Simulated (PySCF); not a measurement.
# Inner-shell spinors of the heavy atoms in `[PH3]->[Pt+]12([Cl])<-[CH2]=[CH]->1[CH2-]->2`, C3H8ClPPt

Geometry:
```csv
atom,x (Å),y (Å),z (Å)
Pt1,0.298,0.086,-0.400
C2,1.808,0.269,1.123
C3,0.744,-0.556,1.564
C4,-0.577,-0.027,1.535
H5,1.807,1.341,1.351
H6,2.789,-0.176,0.940
H7,0.897,-1.637,1.660
H8,-0.754,1.011,1.840
H9,-1.412,-0.709,1.721
Cl10,1.581,0.505,-2.337
P11,-1.442,-0.025,-1.885
H12,-1.274,-0.924,-2.964
H13,-1.718,1.162,-2.607
H14,-2.766,-0.363,-1.498
```

Method: core levels at PBE0/pcSseg-1 (x2c-TZVPall-2c with s functions decontracted on Pt, pcSseg-1 with s functions decontracted on Cl, pcSseg-1 with s functions decontracted on P), gas phase, finite nuclei, structure from PBE0-D3(BJ)/def2-SVP; PySCF 2.14 with density-fitted X2C routines.

Spinor energies are not binding energies: they lack relaxation and carry the functional's self-interaction error, while the splittings of deep shells compare well with spectra.

List the spinor energies −ε of Pt1 between 25 eV and 9 keV with their spin–orbit splittings (two-component X2C with spin–orbit coupling (screened-nuclear two-electron part)).

## Answers


```csv
shell,−ε (eV),splitting (eV)
3s,3256.5,
3p1/2,2997.1,380.92
3p3/2,2616.1,
3d3/2,2185.8,81.83
3d5/2,2104.0,
4s,709.2,
4p1/2,598.8,91.06
4p3/2,507.7,
4d3/2,326.9,17.15
4d5/2,309.7,
4f5/2,77.16,3.40
4f7/2,73.76,
5s,107.17,
5p1/2,71.40,15.12
5p3/2,56.28,
```

The PySCF run behind this (14 atoms in its input) took 13 min on one thread of Arm Neoverse V2, with a peak memory of 1.9 GiB. The host was shared with other jobs, which can slow a run.
